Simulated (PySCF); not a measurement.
The numbers are results of TPSSh-D3(BJ)/def2-TZVP // B3LYP-D3(BJ)/def2-SVP in PySCF 2.14.0, not measurements. All species are isolated molecules in the gas phase. Delta-SCF ions had no search for a lower state. Excitations are Tamm–Dancoff values on a coarser integration grid. The basis has no diffuse functions, so Rydberg states are missing or too high.

Reference species (SMILES): `c1ccc2c(n1)cccc2C` (neutral, multiplicity 1).

```
Quantity                                  Value
--------------------------------------  -------
S1–T1 gap (TDA)                         1.09 eV
vertical ionisation energy (Delta-SCF)  8.10 eV
```

Changed species: `c1cc(c2ncccc2c1)C`.

Problem. Predict the effect on the S1–T1 gap (TDA) and vertical ionisation energy (Delta-SCF).

Solution. the S1–T1 gap (TDA) rises by 0.02 eV, to 1.11 eV; the vertical ionisation energy (Delta-SCF) decreases by 0.04 eV, to 8.06 eV.
